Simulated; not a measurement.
`[CH3][AlH][S]C`. The species carries charge 0 and has multiplicity 1.

```xyz
11

C     0.2077   -1.3502    1.0635
Al    0.6468    0.5446    1.2206
S     0.2009    1.9300   -0.3968
C    -0.5676    0.8743   -1.6660
H     0.7202   -1.8142    0.2149
H     0.4974   -1.8969    1.9645
H    -0.8652   -1.5050    0.9121
H     1.3359    1.2056    2.4841
H     0.0256    0.9327   -2.5778
H    -1.5716    1.2446   -1.8700
H    -0.6301   -0.1656   -1.3490
```

List the harmonic frequencies (cm⁻¹, unscaled) at PBE0-D4/def2-TZVP. (An estimate is asked.)

Computed: 47, 76, 115, 133, 229, 407, 470, 574, 657, 663, 728, 742, 972, 977, 1217, 1350, 1442, 1442, 1471, 1478, 1932, 3038, 3068, 3114, 3129, 3157, 3162.

Is this a minimum?

Yes, all 27 modes are real.

Give the ideal-gas thermochemistry at 298.15 K and 1 bar (rigid rotor, harmonic oscillator; point group Cs, symmetry number 1).

Zero-point energy 214.1 kJ/mol; H(298) − E = 236.7 kJ/mol; entropy 362.2 J/(mol·K), of which translation 165.0, rotation 110.9, vibration 86.3; G(298) − E = 128.7 kJ/mol. Modes under 100 cm⁻¹ are hindered rotations or soft bends, so the harmonic entropy is rough.

Wall-clock times of runs on this molecule (11 atoms): PBE0-D4/def2-TZVP relaxation, 2 min; PBE0-D4/def2-TZVP vibrational analysis, 4.1 min. They ran on 2 threads (processor not recorded). The program was a development build.
